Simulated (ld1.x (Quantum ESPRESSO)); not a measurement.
# Scattering properties, TM potential for francium (Fr)

Fr, norm-conserving Troullier–Martins (Kleinman–Bylander form), made with ld1.x (Quantum ESPRESSO) 7.5 (PBE, fully relativistic). Core [Xe] 4f14 5d10 6s2, reference 6p6 7s1 7p0. Waves: 7s (bound): rc 4.20 bohr; 6p (bound): rc 2.25 bohr; 6d channel at -0.05 Ry: rc 4.05 bohr. Local part: all-electron potential smoothed inside 2.00 bohr (lloc = -1). Core correction: Bessel-smoothed model core inside 2.20 bohr.

Open shells are filled in proportion to 2j + 1 (rel_dist='average').

The phase is arctan(r·u′/u) with u = r·R(r), unwrapped; energies in Ry, scanned from -3 to 5 Ry. A pole is an energy at which the radial function vanishes at the test radius. The pseudo phase is shifted by a multiple of π to meet the all-electron one at the reference energy, and phase errors are pseudo minus all-electron; the curves can meet again beyond the range given. Levels narrower than the energy grid can be missing from the lists of poles.

```json
{"channel": "s", "radius (bohr)": "4.55", "reference energy (Ry)": "-0.16", "poles, all-electron": "-2.06, 0.68, 3.86", "poles, pseudo": "0.04, 0.80, 3.83", "unbroken range about the reference energy with phases within 0.05 rad": "-2.0 to -0.1", "phase error 1 Ry above the reference energy (rad)": "-3.109"}
{"channel": "p1/2", "radius (bohr)": "4.55", "reference energy (Ry)": "-1.14", "poles, all-electron": "-1.12, 1.23, 4.56", "poles, pseudo": "-1.12, 1.16, 3.52", "unbroken range about the reference energy with phases within 0.05 rad": "below 0.1", "phase error 1 Ry above the reference energy (rad)": "-0.006"}
{"channel": "p3/2", "radius (bohr)": "4.55", "reference energy (Ry)": "-0.81", "poles, all-electron": "-0.76, 1.54", "poles, pseudo": "-0.76, 1.39, 2.89", "unbroken range about the reference energy with phases within 0.05 rad": "below 0.2", "phase error 1 Ry above the reference energy (rad)": "-0.030"}
{"channel": "d3/2", "radius (bohr)": "4.55", "reference energy (Ry)": "-0.05", "poles, all-electron": "0.41, 2.75", "poles, pseudo": "0.40, 2.33, 4.38", "unbroken range about the reference energy with phases within 0.05 rad": "below 1.0", "phase error 1 Ry above the reference energy (rad)": "-0.030"}
{"channel": "d5/2", "radius (bohr)": "4.55", "reference energy (Ry)": "-0.05", "poles, all-electron": "0.45, 2.83", "poles, pseudo": "0.45, 2.29, 4.29", "unbroken range about the reference energy with phases within 0.05 rad": "below 1.0", "phase error 1 Ry above the reference energy (rad)": "-0.031"}
```

Note: ghost state, extra bound levels that the all-electron valence spectrum of the same l lacks: s at -93.9 eV. A true bound ghost makes a file unfit for plane-wave use.

Phases in the d5/2 channel:

| E (Ry) | all-electron | pseudo |
| --- | --- | --- |
| -3.00 | 1.443 | 1.443 |
| -2.52 | 1.431 | 1.431 |
| -2.04 | 1.415 | 1.415 |
| -1.56 | 1.392 | 1.392 |
| -1.08 | 1.353 | 1.353 |
| -0.60 | 1.267 | 1.267 |
| -0.12 | 0.766 | 0.766 |
| 0.36 | -1.501 | -1.505 |
| 0.84 | -1.761 | -1.778 |
| 1.32 | -2.377 | -2.883 |
| 1.80 | -4.378 | -4.531 |
| 2.28 | -4.618 | -4.709 |
| 2.76 | -4.702 | -4.869 |
| 3.24 | -4.763 | -7.230 |
| 3.72 | -4.839 | -7.762 |
| 4.20 | -5.039 | -7.844 |
| 4.68 | -7.063 | -7.898 |

The run behind this took 2.5 s (wall time) on one thread (processor not recorded).
